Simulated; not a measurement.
Values are calculated unless marked as measured or tabulated.
Ionisation ladder of rubidium, from Rb XXIII to Rb XXXII. Each ion is in the ground configuration listed by NIST, and IE = E(next ion) - E(this ion). Code: a radial shooting solver on a logarithmic mesh with Libxc functionals. Model: non-relativistic Kohn-Sham, TPSS, spin-polarised, spherical densities, point nucleus; open shells are filled with parallel spins first (spin-orbit coupling, left out, can overturn this in heavy ions); meta-GGA in the generalised Kohn-Sham scheme; relativity is left out, which matters for an element this heavy.

| species | configuration | E (hartree) | IE, Delta-SCF (eV) | -e(HOMO) (eV) | HOMO | IE, NIST (eV) | kind | error (eV) |
|---|---|---|---|---|---|---|---|---|
| Rb XXIII | [Ne] 3s2 3p3 | -2638.92621 | 1017.6 | 992.38 | 3p up | 1024 | semi-emp. | -6.4 |
| Rb XXIV | [Ne] 3s2 3p2 | -2601.52861 | 1068.1 | 1042.9 | 3p up | 1080 | semi-emp. | -11.9 |
| Rb XXV | [Ne] 3s2 3p1 | -2562.27675 | 1117.9 | 1093.2 | 3p up | 1125 | semi-emp. | -7.1 |
| Rb XXVI | [Ne] 3s2 | -2521.19467 | 1220.6 | 1199.1 | 3s | 1243 | semi-emp. | -21.9 |
| Rb XXVII | [Ne] 3s1 | -2476.33989 | 1275.4 | 1253.7 | 3s up | 1294.6 | semi-emp. | -19.2 |
| Rb XXVIII | [Ne] | -2429.47120 | 3129.7 | 3058.3 | 2p | 3133 | semi-emp. | -3.6 |
| Rb XXIX | [He] 2s2 2p5 | -2314.45712 | 3272.4 | 3201.1 | 2p down | 3281 | semi-emp. | -8.6 |
| Rb XXX | [He] 2s2 2p4 | -2194.19996 | 3412.5 | 3343.3 | 2p down | 3443 | semi-emp. | -30.5 |
| Rb XXXI | [He] 2s2 2p3 | -2068.79448 | 3610.1 | 3534.4 | 2p up | 3600 | semi-emp. | +10.1 |
| Rb XXXII | [He] 2s2 2p2 | -1936.12461 | 3761.4 | 3685.9 | 2p up | 3815 | semi-emp. | -53.6 |

Reference values: NIST Atomic Spectra Database (exp. = measured, semi-emp. = semi-empirical, theory = theoretical value adopted there). Errors are taken from the NIST values before rounding. The ionisation energy per charge of the ion left behind rises most, in proportion, at Rb XXVIII ([Ne]), from 47.236 to 111.77 eV. Against the entries that are not theoretical the mean signed error is -0.8 % and the largest -1.8 %. Relativity is left out here, which matters for elements this heavy. Open shells are spherical and high-spin; term and fine-structure splittings are not resolved.

Time and hardware: 11 timed runs behind this needed 0.05 to 0.09 s of wall time each (median 0.07 s), on one thread (processor not recorded).
